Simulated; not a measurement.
CH₃Se, charge -1, singlet, geometry from GFN2-xTB (a state made from the parent by changing its charge) (a gas-phase anion, which may not be bound at this level); B3LYP/def2-TZVP.

Input for the program:
Input:
```yaml
crystal:
  periodic: [false, false, false]
  atoms:
    - {symbol: C, position_ang: [-1.51229623, 0.01795864, -0.02121827]}
    - {symbol: Se, position_ang: [0.43130455, -0.00512178, 0.00605142]}
    - {symbol: H, position_ang: [-1.85964116, -0.61033963, -0.83832476]}
    - {symbol: H, position_ang: [-1.84943331, 1.04165976, -0.16765882]}
    - {symbol: H, position_ang: [-1.88150295, -0.36493157, 0.92754498]}
basis:
  gaussian:
    orbitals: def2-TZVP
hamiltonian:
  xc: b3lyp
total_charge: -1
```

Problem. What does the program print? Leave out banner, timings and long lists.

Solution. 
```
Functional definition: B3LYP
721 factors; their error is unknown
mean field evaluation 1: about -66436.5089 eV, gradient 2.4e1 eV
mean field evaluation 2: about -66436.2470 eV, gradient 2.5e1 eV
mean field evaluation 4: about -66437.5342 eV, gradient 4.7e-1 eV
mean field evaluation 8: about -66437.8588 eV, gradient 6.3e-2 eV
mean field -66437.85877638 eV, -2441.5462768337 hartree, gradient 4.8e-5 eV, S^2 0.000000; 0 other end points of the search recorded, 0 dependent functions left out
reference -66437.85898547 eV, -2441.5462845178 hartree; 22, 22 occupied and 75, 75 virtual orbitals, 721 factors
Total energy: -66437.85898547 eV, -2441.5462845178 hartree
```
